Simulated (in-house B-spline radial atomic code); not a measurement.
Results of a calculation; reference values are marked as such.
# Extrapolating the RPA correlation energy in partial waves: Sg⁶⁺

All-electron RPA on Hartree-Fock orbitals from an all-electron radial atomic-structure program (B-spline basis), scalar-relativistic (spin-free one-electron X2C), finite nucleus, configuration [Rn] 5f14. Without the two-electron picture change, the correlation of inner shells comes somewhat too large for so heavy an element. With empty states up to angular momentum L the sums are:

```json
{"L": "5", "E_c(L) (hartree)": "-7.771063"}
{"L": "6", "E_c(L) (hartree)": "-8.392997"}
{"L": "7", "E_c(L) (hartree)": "-8.731823"}
{"L": "8", "E_c(L) (hartree)": "-8.930076"}
```

For large l each further wave adds A/(l + 1/2)⁴, because the basis must build the cusp where two electrons meet.

(1) Estimate the limit from L = 7 and L = 8.

(2) How good is the estimate?

## Answers

(1) Wave 8 adds -0.198253, against a sum of (l + 1/2)⁻⁴ of 1.91569e-04, so A = -1034.9. The sum over l > 8 is ζ(4, 9.5) = 4.5445e-04, close to 1/(3 × 9³) = 4.5725e-04. The tail is -0.470312 and the limit -9.40039 hartree.

(2) A run to L = 11 sums to -9.16957 and extrapolates to -9.32850 hartree, 17.65 millihartree from the run before, so it has not settled and is itself too deep. The estimate differs from that by -71.89 millihartree, while the bare sum at L = 8 misses 398.4 millihartree (4.3 %).

Time and hardware: 7 timed runs behind this took 3.6 to 7.1 s of wall time each (median 5.3 s), on one thread (processor not recorded).
